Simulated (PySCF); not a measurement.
BaF (SMILES [F][Ba]), doublet, at a GFN2-xTB geometry (such geometries of metal compounds can be far from the true shape) (the spin is typed, not shown lowest) (core potentials on Ba).

The PySCF input:
```python
from pyscf import gto, scf, dft

mol = gto.Mole()
mol.atom = '''
    Ba   -0.000000   -0.000000   -0.274013
    F     0.000000    0.000000    1.704968
'''
mol.basis = 'def2-svpd'
mol.ecp = {'Ba': 'def2-svpd'}
mol.charge = 0
mol.spin = 1
mol.verbose = 4
mol.build()

mf = dft.UKS(mol)
mf.xc = 'pbe0'
mf = mf.density_fit(auxbasis='def2-universal-jkfit')
mf.kernel()
```

Task: What does this run give for the total energy, Mulliken (on the basis functions themselves) charges in atom order, number of basis functions, dipole moment, <S^2>?

Result: 
| Item | Result |
|---|---|
| total energy | -125.1673 Eh |
| Mulliken (on the basis functions themselves) charges in atom order | Ba1 0.64, F2 -0.64 |
| number of basis functions | 49 |
| dipole moment | 2.07 D |
| <S^2> | 0.750 |

These values belong to the state on which the SCF converged, which isn't shown to be the lowest.
